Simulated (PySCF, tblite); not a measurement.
Isomers of C5H7O2 (doublet state), one GFN2-xTB conformer each. Single-point energies are computed at B3LYP/pcH-1 (PySCF, gas phase, no added dispersion term), electronic only. GFN2-xTB treats the open shell by occupation alone, and not every SCF solution was tested for stability.

| SMILES | GFN2-xTB relative energy (kJ/mol) |
| --- | --- |
| [H]/[C]=C\CCOC=O | 76.1 |
| [CH2]O/C=C/C(C)=O | 0.0 |

Conformers: `[H]/[C:1]=[CH:2]\[CH2:3][CH2:4][O:5][CH:6]=[O:7]` (doublet state) with C1–C2–C3–C4 -10°, C2–C3–C4–O5 61°, C3–C4–O5–C6 78°, C4–O5–C6–O7 1°; `[CH2:1][O:2]/[CH:3]=[CH:4]/[C:5]([CH3:6])=[O:7]` (doublet state) with H–C1–O2–C3 -179° and 0°, C1–O2–C3–C4 180°, C3–C4–C5–C6 179°.

Question: What does B3LYP/pcH-1 give for the same structures?

Answer: 
```tsv
SMILES	B3LYP/pcH-1 E (Eh)	B3LYP/pcH-1 (kJ/mol)	GFN2-xTB (kJ/mol)	point group
[CH2]O/C=C/C(C)=O	-345.12734	0.0	0.0	Cs
[H]/[C]=C\CCOC=O	-345.11298	37.7	76.1	C1
```

Both levels put the same isomer lowest. 

Question: What happens when harmonic zero-point energies from GFN2-xTB frequencies are added?

Answer: 
```csv
SMILES,ZPE (kJ/mol),electronic (kJ/mol),with ZPE (kJ/mol)
[CH2]O/C=C/C(C)=O,276.4,0.0,0.0
[H]/[C]=C\CCOC=O,279.1,37.7,40.4
```

The zero-point energies span 2.7 kJ/mol. The order is unchanged.

Wall-clock times with 14 atoms in the input: PySCF (2 runs), 48 to 74 s each. They ran on one thread of Arm Neoverse N1 or Arm Neoverse V2. The hosts were shared, so the times are rough.
